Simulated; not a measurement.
Ds, 110 electrons, occupied as [Rn] 5f14 6d7 7s2 7p1 (a chosen configuration; the ground configuration is not known). All-electron calculation, scalar-relativistic Kohn-Sham, SCAN, spin-polarised, spherical densities, finite nucleus; open shells are filled with parallel spins first (spin-orbit coupling, left out, can overturn this in heavy ions); meta-GGA in the generalised Kohn-Sham scheme; Fermi nuclear charge, rms radius 6.05 fm (estimated from 0.836 A^(1/3) + 0.57 fm). Program: a radial shooting solver on a logarithmic mesh with Libxc functionals.

Radial electron density D(r) = 4 pi r^2 rho(r):

```
   r/bohr * D(r) (the largest magnitude, 229, reaches the edge; | marks zero)
 0.000883 |            *
 0.001036 |              *
 0.001216 |                 *
 0.001438 |                    *
 0.001688 |                       *
 0.001981 |                          *
 0.002343 |                             *
  0.00275 |                                *
 0.003253 |                                   *
 0.003817 |                                      *
  0.00448 |                                       *
 0.005299 |                                        *
 0.006219 |                                        *
 0.007298 |                                       *
 0.008633 |                                     *
  0.01013 |                                   *
  0.01198 |                                  *
  0.01406 |                                  *
   0.0165 |                                    *
  0.01952 |                                         *
  0.02291 |                                               *
   0.0271 |                                                    *
   0.0318 |                                                      *
  0.03732 |                                                    *
  0.04415 |                                               *
  0.05181 |                                           *
   0.0608 |                                           *
  0.07192 |                                               *
   0.0844 |                                                    *
  0.09984 |                                                     *
   0.1172 |                                               *
   0.1375 |                                       *
   0.1626 |                                    *
   0.1909 |                                       *
    0.224 |                                         *
   0.2649 |                                    *
   0.3109 |                         *
   0.3678 |                 *
   0.4316 |                *
   0.5065 |                *
   0.5992 |               *
   0.7031 |           *
   0.8318 |        *
   0.9761 |     *
    1.145 |    *
    1.355 |  *
     1.59 | *
    1.866 | *
    2.207 |*
     2.59 |*
    3.064 *
    3.596 *
     4.22 *
    4.992 *
    5.858 *
    6.874 *
    8.132 *
    9.543 *
    11.29 *
    13.25 *
```

D(r) has 5 maxima, at r = 0.00556, 0.0321, 0.0929, 0.219, 0.507 bohr, and minima at 0.0127, 0.0570, 0.159, 0.421 bohr, inside which lie 1.78, 10.56, 30.27, 62.91 electrons.

Time and hardware: the run behind this took 0.33 s of wall time on one thread (processor not recorded).
